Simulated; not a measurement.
Results of a calculation; reference values are marked as such.
The protactinium ion Pa+, configuration [Rn] 5f2 7s2.

Code: a radial shooting solver on a logarithmic mesh with Libxc functionals. Model: Dirac Kohn-Sham, PBE, spin-unpolarised, spherical densities, point nucleus; open shells are shared between the two j in proportion to 2j + 1.

Energy parts (Ry):
| part | energy |
|---|---|
| total | -54603.6171 |
| kinetic | 66619.8412 |
| electron-nucleus | -140646.8294 |
| Hartree | 20361.1961 |
| exchange-correlation | -937.8250 |

Orbitals (lengths in bohr, moments of r in powers of bohr; r(90%) holds 90 % of the orbital's charge):
orbital      occ.  eigenvalue (Ry)      <r^2>  r(90%)  small-component weight
1s1/2           2        -8290.726  0.0002695  0.0256                1.24e-01
2s1/2           2        -1542.273   0.003980  0.0908                2.93e-02
2p1/2           2        -1486.249   0.002751  0.0788                2.94e-02
2p3/2           4        -1219.626   0.003918  0.0922                2.49e-02
3s1/2           2        -388.1646    0.02575   0.221                1.00e-02
3p1/2           2        -362.7995    0.02317   0.213                9.97e-03
3p3/2           4        -301.5440    0.02932   0.238                8.66e-03
3d3/2           4        -261.3856    0.02203   0.213                8.56e-03
3d5/2           6        -248.8937    0.02367   0.220                8.23e-03
4s1/2           2        -98.53493     0.1198   0.466                3.62e-03
4p1/2           2        -87.16250     0.1198   0.470                3.51e-03
4p3/2           4        -71.28492     0.1476   0.521                3.01e-03
4d3/2           4        -53.17379     0.1476   0.531                2.80e-03
4d5/2           6        -50.24688     0.1566   0.546                2.68e-03
4f5/2           6        -26.47043     0.1518   0.559                2.34e-03
4f7/2           8        -25.71600     0.1563   0.567                2.29e-03
5s1/2           2        -22.08447     0.5210   0.964                1.14e-03
5p1/2           2        -17.72105     0.5689    1.01                1.05e-03
5p3/2           4        -14.02899     0.7023    1.13                8.81e-04
5d3/2           4         -7.66441     0.9033    1.30                6.91e-04
5d5/2           6         -7.12047     0.9620    1.34                6.54e-04
5f5/2    0.857143         -0.71896      2.938    2.51                2.67e-04
5f7/2     1.14286         -0.66605      3.139    2.60                2.54e-04
6s1/2           2         -3.87318      2.545    2.14                2.77e-04
6p1/2           2         -2.62421      3.204    2.43                2.20e-04
6p3/2           4         -2.01711      4.138    2.77                1.71e-04
7s1/2           2         -0.71542      15.81    5.38                4.52e-05

The highest occupied level is 5f7/2 at -9.062 eV. Summed over all electrons, <r^2> = 85.38 bohr^2, which gives a Langevin (diamagnetic) susceptibility term of -67.6 x 10^-6 cm^3/mol.

The run behind this needed 0.23 s (wall time) on one thread (processor not recorded).
